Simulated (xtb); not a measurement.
Here is a job for xtb.
```
$ xtb mol.xyz --gfn 2 --chrg 1 --etemp 10000 --json

# file mol.xyz
4

O     -0.00000000    -0.00000000    -1.17560346
B      0.00000000     0.00000000     0.02998249
F      0.00000000     0.00000000     1.26671985
H     -0.00000000    -0.00000000    -2.14556344
```

Question: What does this run give for the HOMO-LUMO gap, total energy (a free energy at this electronic temperature), partial charges in atom order?

Answer: 
```json
{
  "HOMO-LUMO gap": "9.29 eV",
  "total energy (a free energy at this electronic temperature)": "-10.1182 Eh",
  "partial_charges_in_atom_order": "O1 -0.13, B2 0.61, F3 0.03, H4 0.49"
}
```
